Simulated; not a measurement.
Es77+, 22 electrons, occupied as [Ar] 3d4.

Method: non-relativistic Kohn-Sham, PBE, spin-polarised, spherical densities, point nucleus; open shells are filled with parallel spins first (spin-orbit coupling, left out, can overturn this in heavy ions); relativity is left out, which matters for an element this heavy; computed with a radial shooting solver on a logarithmic mesh with Libxc functionals.

Energy parts (eV):
| part | energy |
|---|---|
| total | -646716.89 |
| kinetic | 646685.68 |
| electron-nucleus | -1355110.85 |
| Hartree | 68622.62 |
| exchange-correlation | -6914.35 |

Orbitals (lengths in bohr, moments of r in powers of bohr; <r^-3> diverges for s and p1/2; r(max) is where P^2 peaks; r(90%) holds 90 % of the orbital's charge):
1s up: occ. 1; eigenvalue (eV) -123208.9; r(90%) 0.0271; r(max) 0.01014
1s down: occ. 1; eigenvalue (eV) -123208.4; r(90%) 0.0271; r(max) 0.01014
2s up: occ. 1; eigenvalue (eV) -26645.19; r(90%) 0.0967; r(max) 0.05458
2s down: occ. 1; eigenvalue (eV) -26610.28; r(90%) 0.0966; r(max) 0.05455
2p up: occ. 3; eigenvalue (eV) -26076.78; r(90%) 0.0858; r(max) 0.04220; <r^-3> 35770
2p down: occ. 3; eigenvalue (eV) -26051.84; r(90%) 0.0857; r(max) 0.04217; <r^-3> 35840
3s up: occ. 1; eigenvalue (eV) -10689.19; r(90%) 0.217; r(max) 0.1428
3s down: occ. 1; eigenvalue (eV) -10661.87; r(90%) 0.217; r(max) 0.1429
3p up: occ. 3; eigenvalue (eV) -10447.99; r(90%) 0.208; r(max) 0.1331; <r^-3> 9240
3p down: occ. 3; eigenvalue (eV) -10417.07; r(90%) 0.209; r(max) 0.1332; <r^-3> 9183
3d up: occ. 4; eigenvalue (eV) -10045.37; r(90%) 0.184; r(max) 0.1024; <r^-3> 1705
3d down: occ. 0; eigenvalue (eV) -10002.66; r(90%) 0.184; r(max) 0.1026; <r^-3> 1700

The highest occupied level is 3d up at -10045.4 eV. Summed over all electrons, <r^2> = 0.2869 bohr^2, which gives a Langevin (diamagnetic) susceptibility term of -0.227 x 10^-6 cm^3/mol. For comparison, the ionisation energy in NIST's Atomic Spectra Database is 10400 eV (theoretical). In exact Kohn-Sham theory the highest level is minus the ionisation energy, but local and semilocal functionals leave it too shallow, through self-interaction and a potential that decays too fast; potentials with the right tail come closer. The electron density at the nucleus is 6.993e+05 e/bohr^3. The density falls to 0.001 e/bohr^3 at r = 0.46 bohr.

Cost: the calculation behind this took 0.14 s on one thread (processor not recorded).
